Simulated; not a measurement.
A search over several starts for the lowest SCF solution of Ce(OMe)3 (C3H9CeO3) at the given spin, in a small basis.

```yaml
crystal:
  periodic: [false, false, false]
  atoms:
    - {symbol: Ce, position_ang: [0.433426, -0.674173, -1.057086]}
    - {symbol: O, position_ang: [2.117562, -0.047772, 0.061089]}
    - {symbol: C, position_ang: [3.019966, 0.484141, 0.976721]}
    - {symbol: H, position_ang: [3.718855, 1.216276, 0.501133]}
    - {symbol: H, position_ang: [3.654998, -0.306344, 1.448345]}
    - {symbol: H, position_ang: [2.508162, 1.024386, 1.811242]}
    - {symbol: O, position_ang: [-0.675655, 1.016034, -1.670455]}
    - {symbol: C, position_ang: [-1.464814, 2.153747, -1.800690]}
    - {symbol: H, position_ang: [-1.675240, 2.393381, -2.872429]}
    - {symbol: H, position_ang: [-0.978114, 3.058913, -1.360229]}
    - {symbol: H, position_ang: [-2.456949, 2.041041, -1.297032]}
    - {symbol: O, position_ang: [-0.804305, -1.903305, 0.134762]}
    - {symbol: C, position_ang: [-1.655314, -2.481918, 1.069741]}
    - {symbol: H, position_ang: [-1.108954, -3.147771, 1.782744]}
    - {symbol: H, position_ang: [-2.444602, -3.109294, 0.585336]}
    - {symbol: H, position_ang: [-2.189020, -1.717331, 1.686808]}
basis:
  gaussian: {orbitals: def2-SVP, initial_orbitals: start.molden}
magnetization: {spin_polarized: true, initial_magnetization: 1}
hamiltonian: {xc: pbe0, dispersion: d4}
output: {orbitals: {seedname: orbitals}}
```

The file start.molden holds the orbitals of an earlier run on this structure, at another level or in another basis.

```sh
$ dft run in.yaml --threads 4 --pin off --events-out ev --progress --plain --max-ram 6963MiB
```

It prints (some lines left out):

```
Functional definition: PBE0
1964 factors; integrals over basis functions are off by at most 1.2e-3 eV
mean field evaluation 1: about -22310.4272 eV, gradient 7.0e0 eV
mean field evaluation 2: about -22310.7327 eV, gradient 5.0e-1 eV
mean field evaluation 4: about -22311.1039 eV, gradient 2.5e-2 eV
mean field evaluation 8: about -22311.1044 eV, gradient 5.8e-3 eV
mean field evaluation 16: about -22311.1044 eV, gradient 5.3e-5 eV
mean field evaluation 32: about -22311.0357 eV, gradient 5.5e-2 eV
mean field evaluation 64: about -22311.0992 eV, gradient 1.1e-1 eV
mean field evaluation 96: about -22310.9695 eV, gradient 4.6e0 eV
mean field -22311.10438657 eV, -819.9179631966 hartree, gradient 8.4e-6 eV, S^2 0.751262; 7 other end points of the search recorded, 0 dependent functions left out
reference -22311.10443613 eV, -819.9179650179 hartree; 41, 40 occupied and 166, 167 virtual orbitals, 1964 factors
Total energy: -22311.34409545 eV, -819.9267723355 hartree
```

Run time 88 s (4 threads of Intel Xeon Platinum 8375C on a shared host), peak host memory 1.1 GiB.

In the def2 sets Ce takes a core potential; there is no spin–orbit coupling. With an open 4f shell the SCF may have ended on a state above the lowest.
